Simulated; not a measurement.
Results at the PBE0-D4/def2-TZVP geometry: HOMO energy (PBE0/def2-TZVPP) -7.88 eV; HOMO–LUMO gap (ωB97M-V/def2-TZVPP) 11.39 eV; HOMO–LUMO gap (PBE0/def2-TZVPP) 7.36 eV.

Each molecule was computed in one conformer, which needn't be the lowest.

**Question.** Which molecule gave them?
A. `B[SiH2]C[SiH3]`
B. `CC(C)C(N)=O`
C. `N[CH]([SiH3])[SbH2]`
D. `C[SiH2]SC#N`

**Answer.** D. The others give `N[CH]([SiH3])[SbH2]`: -6.59, 9.88, 6.07; `CC(C)C(N)=O`: -7.22, 11.82, 7.99; `B[SiH2]C[SiH3]`: -8.02, 9.69, 5.59.

Wall time of a run on species here: PBE0-D4/def2-TZVP vibrational analysis, 82 s. It ran on one NVIDIA H100 GPU, with 2 threads of AMD EPYC 7R13. Shared host and GPU; development build.
